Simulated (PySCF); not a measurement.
Isomers of CH5NSi2. Gas-phase values, no solvent. One relaxed conformer stands for each flexible species; it need not be the lowest. Strings in code marks are SMILES.

The brightest of the four lowest singlets (TDA) from two functionals at the same geometries (B3LYP-D3(BJ)/def2-TZVP), both in PySCF: PBE-D3(BJ)/def2-TZVP and B3LYP-D3(BJ)/def2-TZVP. B3LYP has the VWN-RPA correlation part, as in Gaussian. Excitations are Tamm–Dancoff values on a coarser integration grid. The basis has no diffuse functions, so Rydberg states are missing or too high.

```json
[
 {"species": "`[SiH2]=CN=[SiH2]` (Si–C–N–Si torsion 180°)", "PBE-D3(BJ)/def2-TZVP (eV)": "3.62"},
 {"species": "`C1=[SiH][SiH2]N1`", "PBE-D3(BJ)/def2-TZVP (eV)": "3.90"},
 {"species": "`N=C=[SiH][SiH3]`", "PBE-D3(BJ)/def2-TZVP (eV)": "4.23"},
 {"species": "`[SiH](=C)N=[SiH2]` (C–Si–N–Si torsion 32°)", "PBE-D3(BJ)/def2-TZVP (eV)": "2.30"},
 {"species": "`[H]/N=[SiH]\\C=[SiH2]` (N–Si–C–Si torsion 180°)", "PBE-D3(BJ)/def2-TZVP (eV)": "3.33"},
 {"species": "`C=N[SiH]=[SiH2]` (C–N–Si–Si torsion 168°)", "PBE-D3(BJ)/def2-TZVP (eV)": "3.61"},
 {"species": "`[H]/N=[SiH]/[SiH]=C` (C–Si–Si–N torsion 180°)", "PBE-D3(BJ)/def2-TZVP (eV)": "4.41"}
]
```

Q: What does B3LYP-D3(BJ)/def2-TZVP give for each?

A: 
- `[SiH2]=CN=[SiH2]` (Si–C–N–Si torsion 180°): 3.59
- `C1=[SiH][SiH2]N1`: 3.79
- `N=C=[SiH][SiH3]`: 4.33
- `[SiH](=C)N=[SiH2]` (C–Si–N–Si torsion 32°): 2.54
- `[H]/N=[SiH]\C=[SiH2]` (N–Si–C–Si torsion 180°): 5.16
- `C=N[SiH]=[SiH2]` (C–N–Si–Si torsion 168°): 3.83
- `[H]/N=[SiH]/[SiH]=C` (C–Si–Si–N torsion 180°): 4.28
Over these rows, drawn at random from the members with no instability flagged (it was tested for open shells, ions and some series alone), PBE minus B3LYP-D3(BJ): mean -0.30 eV, from -1.83 eV to +0.13 eV.
